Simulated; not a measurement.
## A basis-limit estimate, worked out

An elementary step of CH₇BN₂, singlet (CH₇BN₂ ([CH3][B]([NH2])[NH2]) → CH₄BN ([CH3][B][NH]) + NH₃ (still joined by a long B–N bond); B–N, N–H broken or loosened, N–H formed or tightened). “Start” and “end” are the PBE0-D4/def2-TZVP structures reached by relaxing down either side of its saddle point, with the molecules still in contact.

Program: an electronic-structure code. Basis: def2-TZVPP and def2-QZVPP. Cores are frozen in the correlated methods.

Energies in eV:

| quantity | end | start |
| --- | --- | --- |
| Hartree–Fock, triple zeta (X = 3) | -4778.78568 | -4781.11175 |
| Hartree–Fock, quadruple zeta (X = 4) | -4779.01961 | -4781.35487 |
| MP2 correlation, X = 3 | -19.64362 | -19.31618 |
| MP2 correlation, X = 4 | -20.95184 | -20.64153 |
| CCSD(T) correlation, X = 3 | -21.36128 | -21.02584 |

Task: Work out the step energy at the basis limit: extrapolate Hartree–Fock as E(X) = E∞ + A exp(−7.88 √X) and the MP2 correlation as E(X) = E∞ + B X^−2.97 (the exponents that Neese and Valeev fitted for def2-TZVPP and QZVPP), then add CCSD(T) − MP2 in triple zeta.

Result: Each step is linear, so take the differences first (end − start): Hartree–Fock 2.32607 (X = 3) and 2.33526 (X = 4); MP2 correlation -0.32744 and -0.31031; CCSD(T) correlation -0.33544.
Two points give E∞ = E(4) + w [E(4) − E(3)], with w = 1/(exp(7.88 (2 − √3)) − 1) = 0.1377 for Hartree–Fock and w = 1/((4/3)^2.97 − 1) = 0.7407 for the correlation.
Hartree–Fock: 2.33526 + 0.1377 × 0.00919 = 2.3365 eV.
MP2 correlation: -0.31031 + 0.7407 × 0.01713 = -0.2976 eV.
CCSD(T) − MP2: -0.33544 − (-0.32744) = -0.0080 eV.
Sum: 2.3365 + (-0.2976) + (-0.0080) = 2.0309 eV, or 46.83 kcal/mol. Plain CCSD(T) in triple zeta gives 1.9906 eV, so the larger basis shifts the result by 0.0403 eV.

T1 diagnostic: at most 0.014.

Labels in which every atom is bracketed show which atoms are joined, not bond orders.

For scale, one of the runs: CCSD(T)/def2-TZVPP, 222 basis functions, launched by `dft run in.yaml --threads 4 --pin off --events-out ev --progress --plain --max-ram 9574MiB`. Hardware: 4 CPU threads of an Intel Xeon, shared host. Wall time 74 s; peak host memory 3.7 GiB.
